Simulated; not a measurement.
Q: Lr, configuration [Rn] 5f14 7s2 7p1. All-electron calculation, Dirac Kohn-Sham, PBE, spin-unpolarised, spherical densities, finite nucleus; open shells fill j = l - 1/2 first; Fermi nuclear charge, rms radius 5.95 fm (estimated from 0.836 A^(1/3) + 0.57 fm). Program: a radial shooting solver on a logarithmic mesh with Libxc functionals.

Spin-orbit splittings of the eigenvalues, e(l+1/2) - e(l-1/2), with zeta = 2 splitting/(2l+1) and mean radii in bohr:

| shell | occ. | splitting (eV) | zeta (eV) | <r> j=l-1/2 | <r> j=l+1/2 |
|---|---|---|---|---|---|
| 2p | 6 | 6830 | 4553 | 0.03733 | 0.04918 |
| 3p | 6 | 1619 | 1080 | 0.1149 | 0.1361 |
| 3d | 10 | 303.5 | 121.4 | 0.1165 | 0.1225 |
| 4p | 6 | 445.4 | 296.9 | 0.2620 | 0.3018 |
| 4d | 10 | 77.61 | 31.04 | 0.2947 | 0.3059 |
| 4f | 14 | 21.93 | 6.267 | 0.2873 | 0.2926 |
| 5p | 6 | ? | ? | 0.5500 | 0.6330 |
| 5d | 10 | 17.31 | 6.922 | 0.6869 | 0.7147 |
| 5f | 14 | 2.653 | 0.7580 | 0.9758 | 1.011 |
| 6p | 6 | 18.45 | 12.30 | 1.301 | 1.586 |
| 6d | 0 | 0.7544 | 0.3018 | 2.784 | 3.100 |
| 7p | 1 | 1.018 | 0.6785 | 4.488 | 5.661 |

Estimate the 5p splitting.

A: 118.3 eV (zeta = 78.84 eV).

Cost: the run behind this took 0.24 s of wall time on one thread (processor not recorded).
